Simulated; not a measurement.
The numbers below are computed, except where a source is named.
Coulomb parameter of the 5f shell of the thorium ion Th2+ in the model configuration [Rn] 5f0.5 6d1.5, as a second difference U = [E(n + 0.5) + E(n - 0.5) - 2 E(n)] / (0.5)^2 with all orbitals relaxed. "Bare": the charge of the atom changes with n. "Screened": the 6d shell takes up the change at fixed total charge, which measures U(5f,5f) + U(6d,6d) - 2 U(5f,6d). Code: a radial shooting solver on a logarithmic mesh with Libxc functionals. Model: scalar-relativistic Kohn-Sham, PBE, spin-unpolarised, spherical densities, point nucleus.

| case | configuration | E - E(n) (eV) |
|---|---|---|
| start | [Rn] 5f0.5 6d1.5 | 0.000 |
| bare +0.5 | [Rn] 5f1 6d1.5 | -6.184 |
| bare -0.5 | [Rn] 6d1.5 | 9.067 |
| screened +0.5 | [Rn] 5f1 6d1 | -0.210 |
| screened -0.5 | [Rn] 6d2 | 0.655 |

U(bare) = 11.532 eV, U(screened by 6d) = 1.782 eV, against the Slater integral F0(5f,5f) = 15.609 eV with frozen orbitals.

Timing: 5 timed runs behind this needed 0.19 to 0.2 s of wall time each (median 0.2 s), on one thread (processor not recorded).
